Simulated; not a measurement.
The structure below was handed to an optimiser as a first guess. C2H8AlN, drawn as C[C@@H](N)[AlH2].

```xyz
12

C     -0.9375    -0.9527     0.4234
Al     1.8232    -0.1042     0.0492
N     -0.5849     1.4339    -0.0202
C     -0.1365     0.0855    -0.3617
H     -0.5953    -1.9780     0.1665
H     -2.0151    -0.8741     0.1663
H     -0.8191    -0.7918     1.5166
H      2.3432     0.0878     1.5465
H      2.8529    -0.4509    -1.1206
H     -1.5908     1.5245    -0.2928
H     -0.0649     2.1135    -0.6220
H     -0.2753    -0.0934    -1.4512
```
Charge 0, spin multiplicity 1.

Q: Does this structure survive relaxation with PBE0/def2-TZVP, restricted, and what comes out?

A: After 24 energy evaluations the energy has fallen by 0.73 eV and it rearranges. Against the intended bonding: Newly counted as bonds: Al2–N3 (2.86 → 2.00 Å). The end point (C1): minimum.

Final geometry:
```xyz
12

C     -1.1425    -0.9847     0.3734
Al     1.7154     0.1884     0.0340
N     -0.0008     1.1829    -0.2214
C     -0.1033    -0.3186    -0.4876
H     -1.1378    -2.0616     0.1902
H     -2.1605    -0.6198     0.1782
H     -0.9337    -0.8473     1.4392
H      2.0774     0.1306     1.5823
H      2.7710     0.5431    -1.1003
H     -0.5511     1.4756     0.5760
H     -0.2286     1.7671    -1.0143
H     -0.3053    -0.4556    -1.5497
```

Another start of this set ends 1.33 eV lower at this level (C[CH2][AlH][NH2]; Cs). Bonds are judged by distance (1.2 times the sum of covalent radii, 1.32 for bridging hydrogen, 1.5 where pieces are held stiffly; atoms across a flat four-ring of two O, N, S or halogen bridges, and doubly bridged s-block atoms, are not joined).
